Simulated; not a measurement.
A nudged elastic band was laid between two geometries of FH + FH + GeH4 (9 atoms, charge 0, multiplicity 1).

The calculation used RKS B3LYP-D4/def2-SVP.

```yaml
movable_images: 7
climbing_image: yes
spring: 5.0 eV/Å²
optimiser: quadratic models (default)
start_path: through a guess of the saddle point
force_threshold: 0.03 eV/Å
iteration_limit: 60
end_points: relaxed
```

First end point:

```xyz
9
Properties=species:S:1:pos:R:3
Ge -0.862 0.541 -0.882
H 0.433 1.096 -0.217
H -1.350 1.676 -1.803
H -1.892 0.256 0.214
H -0.499 -0.700 -1.703
H 0.788 -1.378 1.249
F 0.018 -1.809 0.927
H 1.464 0.451 0.811
F 1.900 -0.133 1.405
```

Last end point:

```xyz
9
Properties=species:S:1:pos:R:3
Ge -1.221 -0.287 -0.726
H 2.523 1.391 -0.017
H -0.592 1.095 -0.929
H -2.257 -0.350 0.401
H -1.719 -0.920 -2.034
H 0.595 -0.673 1.199
F 0.113 -1.362 -0.218
H 2.040 1.088 0.488
F 0.518 0.018 1.836
```

Q: Which bonds break or form, and what moves?

A: Bonds broken: Ge1–H2, H6–F7, H8–F9. Bonds formed: Ge1–F7, H2–H8, H6–F9. FH + FH + GeH4 becomes FGeH3 + FH + H2.

Q: What energy profile does the band end with?

A: It converged. The highest image is number 3 of 0 to 8, 134.4 kJ/mol above the first end and 175.2 kJ/mol above the last; the last end lies 40.9 kJ/mol below the first. The profile has 2 maxima (images 1, 3) with wells between them (image 2): this band takes more than one step, which may be the mechanism or a detour left from its start path. Neighbouring images differ by up to 1.4 eV, so the band resolves the path poorly. A vibrational analysis at the climbing image gives 2 clearly imaginary modes (960i, 66i cm⁻¹): a point of higher order, so a lower path passes nearby. The orbitals stay closed-shell, which can raise the energy where a bond breaks towards radicals; this wasn't checked here.

```tsv
image	path coordinate (Å)	energy (kJ/mol)	Ge1–H2 (Å)	H6–F7 (Å)	H8–F9 (Å)
0	0.00	0.0	1.56	0.94	0.94
1	1.08	4.3	1.56	0.94	0.94
2	2.15	1.9	1.56	0.94	0.94
3	3.23	134.4	1.81	1.19	1.31
4	4.10	32.6	2.41	1.51	1.82
5	4.97	-24.9	3.11	1.65	2.14
6	5.83	-32.1	3.66	1.66	2.22
7	6.70	-36.8	3.86	1.64	2.24
8	7.56	-40.9	4.16	1.65	2.30
```

Q: What is the geometry of the highest image?

A: 
```xyz
9
Properties=species:S:1:pos:R:3
Ge -0.823 0.151 -0.679
H 0.659 0.983 -0.050
H -0.861 1.536 -1.409
H -2.027 0.147 0.271
H -0.692 -0.889 -1.799
H 0.917 -0.926 1.117
F -0.033 -1.315 0.515
H 1.154 0.561 0.585
F 1.706 -0.248 1.450
```

Run time: 5.3 min on 2 threads of Intel(R) Xeon(R) Platinum 8488C (Sapphire Rapids) (shared host), peak memory 0.23 GiB.
